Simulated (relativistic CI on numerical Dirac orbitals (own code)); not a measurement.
## Sensitivity of the levels of Db70+ to α and to the nuclear radius

These numbers are calculated, not measured: Dirac-Coulomb-Breit CI, separate exchange-only KLI orbitals for each configuration, derivatives by finite differences, unscaled Slater integrals, QED left out (own radial code, finite nucleus).

CI space (outside the closed core [Ar] 3d10): 4s2 4p5, 4s2 4p4 4d, 4s 4p6, 4s2 4p4 4f, 4s 4p5 4d, 4s 4p5 4f. Double excitations out of closed p, d and f shells are left out; levels of such configurations are missing from the list, as are those of other unlisted configurations, and high levels can miss mixing partners.

With x = (α/α₀)² − 1 an excitation energy changes as ω = ω₀ + qx; K = 2q/ω₀ is the relative enhancement. Terms are leading LS components, so labels can repeat. The field-shift factor is F = δν/δ⟨r²⟩ for the transition from the lowest level.

Lowest level 4s2 4p5 2P°_3/2.

```tsv
Level	ω₀ (cm⁻¹)	q (cm⁻¹)	F (GHz/fm²)
4s2 4p4 4d 2D_3/2	2154618	192700	236
4s2 4p4 4d 4D_5/2	2202696	203000	236
4s2 4p4 4d 4P_1/2	2208584	202700	201
4s2 4p4 4d 2F_7/2	2216741	191000	229
4s2 4p4 4d 2D_3/2	2339998	202600	240
4s2 4p4 4d 2F_7/2	3135665	1.215e+06	400
4s2 4p4 4d 4F_9/2	3145729	1.213e+06	397
4s2 4p4 4d 2P_1/2	3219086	1.236e+06	274
4s2 4p4 4d 2D_5/2	3329431	1.221e+06	418
4s2 4p4 4d 2P_3/2	3413404	1.237e+06	402
4s2 4p4 4d 2D_5/2	3459429	1.242e+06	381
4s2 4p5 2P°_1/2	5147699	8.099e+06	-9670
4s2 4p4 4f 2F°_5/2	5687973	1.254e+06	533
4s2 4p4 4f 4D°_3/2	5714539	1.255e+06	543
4s2 4p4 4f 4F°_7/2	5735370	1.254e+06	617
4s2 4p4 4f 2G°_9/2	5747348	1.232e+06	691
4s2 4p4 4f 4D°_1/2	5748592	1.351e+06	441
4s2 4p4 4f 2F°_5/2	5879493	1.258e+06	646
4s2 4p4 4f 2G°_9/2	6016875	1.53e+06	703
4s2 4p4 4f 4G°_11/2	6028543	1.519e+06	755
4s2 4p4 4f 2D°_3/2	6073668	1.54e+06	669
4s2 4p4 4f 2F°_7/2	6103443	1.529e+06	715
4s2 4p4 4f 2D°_5/2	6135940	1.531e+06	709
```

At this charge energies of transitions that change n are usually good to better than 1 %, and those within a shell (Δn = 0) to a few per cent.

Which transition from the lowest level has the largest |K|?

4s2 4p5 2P°_1/2 at 5147699 cm⁻¹, K = 3.15.
